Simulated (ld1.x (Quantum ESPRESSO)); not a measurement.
## Md PAW: all-electron and pseudo phase curves

mendelevium (Md), PAW, made with ld1.x (Quantum ESPRESSO) 7.5 (PW91, scalar-relativistic). Core [Xe] 4f14 5d10, reference 5f13 6s2 6p6 6d0 7s1 7p1. Waves: 6s (bound): rcut 1.85, rcutus 2.20 bohr; 7s (bound): rcut 1.85, rcutus 2.20 bohr; 6p (bound): rcut 2.55, rcutus 2.90 bohr; 7p (bound): rcut 2.55, rcutus 2.90 bohr; 6d (bound, empty): rcut 3.05, rcutus 3.85 bohr; 6d channel at 5.1 Ry: rcut 3.05, rcutus 3.85 bohr; 5f (bound): rcut 1.30, rcutus 1.60 bohr; 5f channel at 3.4 Ry: rcut 1.30, rcutus 1.60 bohr. Local part: all-electron potential smoothed inside 2.50 bohr (lloc = -1). Core correction: a·sin(br)/r model core, default radius (core density twice the valence density). Augmentation charge: BESSEL, radius 1.45 bohr.

The phase is arctan(r·u′/u) with u = r·R(r), unwrapped; energies in Ry, scanned from -7 to 5 Ry. A pole is an energy at which the radial function vanishes at the test radius. The pseudo phase is shifted by a multiple of π to meet the all-electron one at the reference energy, and phase errors are pseudo minus all-electron; the curves can meet again beyond the range given. Levels narrower than the energy grid can be missing from the lists of poles. n/a: not evaluated, since a narrow level or a reset projector energy made the automatic matching unsafe.

```csv
channel,radius (bohr),reference energy (Ry),"poles, all-electron","poles, pseudo",unbroken range about the reference energy with phases within 0.05 rad,phase error 1 Ry above the reference energy (rad)
s,4.23,-0.39,"0.06, 3.23","0.06, 3.17",below 1.3,-0.002
d,4.23,-0.12,"0.12, 2.46","0.07, 1.91",below 0.0,-1.968
f,4.23,-0.55,"1.74, 4.71","1.75, 4.73",n/a,n/a
```

The ghost test of this file was not conclusive. Its overlap operator is not positive definite in a basis up to 400 Ry (lowest eigenvalue s -0.18, p -13.71), so the file is unfit for use: the generalised eigenproblem breaks down once the basis is large enough, and its test numbers describe a broken file.

Phases in the d channel:

| E (Ry) | all-electron | pseudo |
| --- | --- | --- |
| -7.00 | 1.481 | 1.481 |
| -6.74 | 1.479 | 1.479 |
| -6.48 | 1.477 | 1.477 |
| -6.22 | 1.475 | 1.475 |
| -5.96 | 1.473 | 1.473 |
| -5.70 | 1.471 | 1.471 |
| -5.44 | 1.468 | 1.468 |
| -5.18 | 1.466 | 1.466 |
| -4.92 | 1.463 | 1.463 |
| -4.66 | 1.460 | 1.460 |
| -4.40 | 1.457 | 1.456 |
| -4.14 | 1.453 | 1.452 |
| -3.88 | 1.449 | 1.448 |
| -3.62 | 1.445 | 1.444 |
| -3.36 | 1.440 | 1.439 |
| -3.10 | 1.434 | 1.433 |
| -2.84 | 1.428 | 1.426 |
| -2.58 | 1.421 | 1.419 |
| -2.32 | 1.412 | 1.409 |
| -2.06 | 1.402 | 1.398 |
| -1.80 | 1.389 | 1.385 |
| -1.54 | 1.373 | 1.367 |
| -1.28 | 1.351 | 1.343 |
| -1.02 | 1.320 | 1.308 |
| -0.76 | 1.268 | 1.251 |
| -0.50 | 1.154 | 1.125 |
| -0.24 | 0.544 | 0.497 |
| 0.02 | -1.433 | -1.473 |
| 0.28 | -1.702 | -1.851 |
| 0.54 | -1.860 | -2.514 |
| 0.80 | -2.129 | -4.073 |
| 1.06 | -3.071 | -4.465 |
| 1.32 | -4.173 | -4.593 |
| 1.58 | -4.468 | -4.659 |
| 1.84 | -4.585 | -4.702 |
| 2.10 | -4.651 | -4.736 |
| 2.36 | -4.697 | -4.766 |
| 2.62 | -4.734 | -4.796 |
| 2.88 | -4.770 | -4.828 |
| 3.14 | -4.809 | -4.870 |
| 3.40 | -4.859 | -4.930 |
| 3.66 | -4.939 | -5.036 |
| 3.92 | -5.115 | -5.297 |
| 4.18 | -5.800 | -6.263 |
| 4.44 | -7.204 | -7.292 |
| 4.70 | -7.562 | -7.571 |
| 4.96 | -7.680 | -7.681 |

Time and hardware: the calculation behind this took 5 s of wall time on one thread (processor not recorded).
